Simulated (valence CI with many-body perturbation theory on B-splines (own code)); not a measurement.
## Bk XCI: electric-dipole lines

Method: valence CI with perturbative core correlation (CI+MBPT): five valence electrons over a frozen Dirac-Fock core [He], a basis of 9 s, 9 p, 8 d, 6 f, 3 g, 1 h functions for each j, with the one-electron correlation potential Σ1 (screened to all orders), the two-electron term Σ2, the three-electron term Σ3, Breit, model QED; selected single and double excitations, second order for the rest (own B-spline code, finite nucleus).

The last digits are not significant, and no measured levels were compared; by estimate large intervals hold to a few tenths of a per cent, small ones and those within an open d or f shell to about a per cent. Among the levels kept, up to 1500 cm⁻¹ of a level comes from second order outside the variational space, and about a tenth of that is noise between levels of different J, which matters for small intervals.

Lines 101 to 150 of 277 in falling wavelength, among levels below 22771 eV, chosen from the strongest by gf and those to the six lowest levels. Wavelengths and rates use the calculated energies. Electric multipoles are in the length gauge, E1 and E2 with the static RPA response of the core. Weak lines are less certain than strong ones. Lines between different terms over intervals too small for the method are left out, as are lines whose strength nearly cancels. The highest levels of a list are the least certain.

Levels are named by their leading jj configuration (3d3/2^4 stands for four electrons in 3d with j = 3/2), which in mixed levels can hold well under half, so a name can repeat and another be missing. Letters in brackets count levels of one name in rising energy.

```csv
λ vac (nm),Upper,Lower,A (s⁻¹),S (a.u.) with core polarisation,S without
0.2143,(2s 2p1/2 2p3/2^3) J=5/2,(2s^2 2p1/2 2p3/2^2) J=3/2,1.05e+13,3.05e-04,3.06e-04
0.2141,(2s 2p1/2 2p3/2^3) J=1/2,(2s^2 2p1/2 2p3/2^2) J=1/2,1.10e+14,1.07e-03,1.07e-03
0.2140,(2s 2p1/2 2p3/2^3) J=3/2 [b],(2s^2 2p1/2 2p3/2^2) J=1/2,1.05e+14,2.03e-03,2.03e-03
0.2140,(2p1/2^2 2p3/2^3) J=3/2,(2s 2p1/2^2 2p3/2^2) J=3/2,3.27e+14,6.32e-03,6.32e-03
0.2139,(2p1/2^2 2p3/2^3) J=3/2,(2s 2p1/2^2 2p3/2^2) J=1/2,7.90e+13,1.53e-03,1.53e-03
0.2137,(2s 2p1/2^2 2p3/2 3p3/2) J=5/2 [b],(2s^2 2p1/2^2 3p3/2) J=3/2,2.07e+14,5.99e-03,6.00e-03
0.2137,(2p1/2 2p3/2^4) J=1/2,(2s 2p1/2 2p3/2^3) J=3/2 [b],4.41e+14,4.25e-03,4.25e-03
0.2136,(2p1/2 2p3/2^4) J=1/2,(2s 2p1/2 2p3/2^3) J=1/2,2.16e+14,2.08e-03,2.08e-03
0.2134,(2s 2p1/2^2 2p3/2 3d3/2) J=5/2 [b],(2s^2 2p1/2^2 3d3/2) J=3/2,6.00e+13,1.73e-03,1.73e-03
0.2133,(2s 2p1/2^2 2p3/2 3d3/2) J=3/2 [b],(2s^2 2p1/2^2 3d3/2) J=3/2,2.18e+14,4.18e-03,4.18e-03
0.2133,(2s 2p3/2^4) J=1/2,(2s^2 2p3/2^3) J=3/2,3.36e+14,3.22e-03,3.22e-03
0.2133,(2s 2p1/2^2 2p3/2 3p1/2) J=1/2,(2s^2 2p1/2^2 3p1/2) J=1/2,2.26e+14,2.16e-03,2.16e-03
0.2132,(2s 2p1/2^2 2p3/2 3p1/2) J=3/2 [b],(2s^2 2p1/2^2 3p1/2) J=1/2,2.22e+14,4.24e-03,4.25e-03
0.2132,(2s 2p1/2^2 2p3/2 3s) J=1/2,(2s^2 2p1/2^2 3s) J=1/2,2.25e+14,2.16e-03,2.16e-03
0.2127,(2s 2p1/2^2 2p3/2 3p3/2) J=3/2 [b],(2s^2 2p1/2^2 3p3/2) J=3/2,1.89e+14,3.59e-03,3.59e-03
0.2127,(2s 2p1/2^2 2p3/2 3d3/2) J=1/2 [b],(2s^2 2p1/2^2 3d3/2) J=3/2,2.17e+14,2.06e-03,2.07e-03
0.2126,(2s 2p1/2^2 2p3/2 3s) J=3/2 [b],(2s^2 2p1/2^2 3s) J=1/2,2.07e+14,3.93e-03,3.93e-03
0.2124,(2s 2p1/2^2 2p3/2 3p3/2) J=1/2 [b],(2s^2 2p1/2^2 3p3/2) J=3/2,1.86e+14,1.76e-03,1.76e-03
0.2119,(2s 2p1/2^2 2p3/2^2) J=1/2,(2s^2 2p1/2^2 2p3/2) J=3/2,1.74e+14,1.63e-03,1.63e-03
0.2118,(2s 2p1/2^2 2p3/2^2) J=3/2,(2s^2 2p1/2^2 2p3/2) J=3/2,3.36e+14,6.31e-03,6.31e-03
0.2110,(2s^2 2p1/2^2 4d3/2) J=3/2,(2s^2 2p1/2^2 3p3/2) J=3/2,1.11e+14,2.07e-03,2.07e-03
0.2109,(2s 2p1/2 2p3/2^3) J=3/2 [b],(2s^2 2p1/2 2p3/2^2) J=5/2,2.76e+14,5.11e-03,5.12e-03
0.2102,(2s 2p1/2 2p3/2^3) J=1/2,(2s^2 2p1/2 2p3/2^2) J=3/2,2.89e+14,2.65e-03,2.65e-03
0.2102,(2s 2p1/2 2p3/2^3) J=3/2 [b],(2s^2 2p1/2 2p3/2^2) J=3/2,1.47e+13,2.69e-04,2.69e-04
0.2090,(2s^2 2p1/2^2 4f5/2) J=5/2,(2s^2 2p1/2^2 3d3/2) J=3/2,1.10e+15,2.98e-02,2.98e-02
0.2082,(2p1/2^2 2p3/2^3) J=3/2,(2s 2p1/2^2 2p3/2^2) J=5/2,8.81e+13,1.57e-03,1.57e-03
0.2057,(2s^2 2p1/2^2 4d5/2) J=5/2,(2s^2 2p1/2^2 3p3/2) J=3/2,4.75e+14,1.22e-02,1.22e-02
0.1799,(2s^2 2p1/2^2 4p1/2) J=1/2,(2s^2 2p1/2^2 3s) J=1/2,2.87e+14,1.65e-03,1.65e-03
0.1673,(2s^2 2p1/2^2 4d3/2) J=3/2,(2s^2 2p1/2^2 3p1/2) J=1/2,3.27e+14,3.02e-03,3.02e-03
0.1647,(2s^2 2p1/2^2 4p3/2) J=3/2,(2s^2 2p1/2^2 3s) J=1/2,1.01e+14,8.93e-04,8.93e-04
0.1139,(2s 2p1/2 2p3/2^3) J=3/2 [a],(2s^2 2p1/2^2 2p3/2) J=3/2,7.44e+10,2.17e-07,2.17e-07
0.1138,(2s^2 2p1/2^2 3p3/2) J=3/2,(2s 2p1/2^2 2p3/2^2) J=5/2,1.13e+11,3.29e-07,3.28e-07
0.1123,(2s 2p1/2 2p3/2^3) J=1/2,(2s^2 2p1/2^2 2p3/2) J=3/2,3.39e+11,4.73e-07,4.74e-07
0.1122,(2s 2p1/2 2p3/2^3) J=3/2 [b],(2s^2 2p1/2^2 2p3/2) J=3/2,1.95e+11,5.44e-07,5.44e-07
0.1118,(2s 2p3/2^4) J=1/2,(2s^2 2p1/2 2p3/2^2) J=3/2,4.47e+11,6.17e-07,6.18e-07
0.1073,(2s^2 2p1/2^2 3d3/2) J=3/2,(2s^2 2p1/2 2p3/2^2) J=3/2,3.40e+10,8.28e-08,8.28e-08
0.08622,(2s^2 2p1/2 2p3/2 3p1/2) J=3/2 [a],(2s 2p1/2^2 2p3/2^2) J=1/2,1.55e+11,1.97e-07,1.96e-07
0.08569,(2s^2 2p1/2 2p3/2 3p1/2) J=3/2 [b],(2s 2p1/2^2 2p3/2^2) J=1/2,1.86e+12,2.31e-06,2.30e-06
0.08527,(2s^2 2p1/2 2p3/2 3p1/2) J=3/2 [a],(2s 2p1/2^2 2p3/2^2) J=5/2,1.27e+11,1.55e-07,1.55e-07
0.08521,(2s^2 2p1/2 2p3/2 3p1/2) J=5/2,(2s 2p1/2^2 2p3/2^2) J=5/2,4.93e+11,9.04e-07,9.03e-07
0.08476,(2s^2 2p1/2 2p3/2 3p1/2) J=3/2 [b],(2s 2p1/2^2 2p3/2^2) J=5/2,2.39e+12,2.87e-06,2.87e-06
0.08406,(2s 2p1/2^2 2p3/2 3s) J=3/2 [a],(2s 2p1/2^2 2p3/2^2) J=1/2,3.19e+14,3.75e-04,3.74e-04
0.08369,(2s^2 2p1/2 2p3/2 3s) J=3/2 [a],(2s^2 2p1/2 2p3/2^2) J=1/2,1.94e+12,2.24e-06,2.24e-06
0.08361,(2s^2 2p1/2 2p3/2 3s) J=1/2,(2s^2 2p1/2 2p3/2^2) J=1/2,3.28e+14,1.89e-04,1.89e-04
0.08354,(2s^2 2p1/2 2p3/2 3s) J=3/2 [b],(2s^2 2p1/2 2p3/2^2) J=1/2,3.25e+14,3.74e-04,3.74e-04
0.08352,(2s 2p1/2^2 2p3/2 3s) J=1/2,(2s 2p1/2^2 2p3/2^2) J=3/2,8.06e+14,4.63e-04,4.63e-04
0.08351,(2s 2p1/2^2 2p3/2 3s) J=1/2,(2s 2p1/2^2 2p3/2^2) J=1/2,3.35e+14,1.93e-04,1.93e-04
0.08342,(2s 2p1/2^2 2p3/2 3s) J=3/2 [b],(2s 2p1/2^2 2p3/2^2) J=3/2,4.26e+14,4.89e-04,4.88e-04
0.08342,(2s 2p1/2^2 2p3/2 3s) J=5/2,(2s 2p1/2^2 2p3/2^2) J=5/2,4.58e+14,7.87e-04,7.87e-04
0.08341,(2s 2p1/2^2 2p3/2 3s) J=3/2 [b],(2s 2p1/2^2 2p3/2^2) J=1/2,1.94e+11,2.22e-07,2.22e-07
```

The calculation behind this took 2.8 min (wall time) on one thread of Arm Neoverse V1. The host was shared with other jobs.
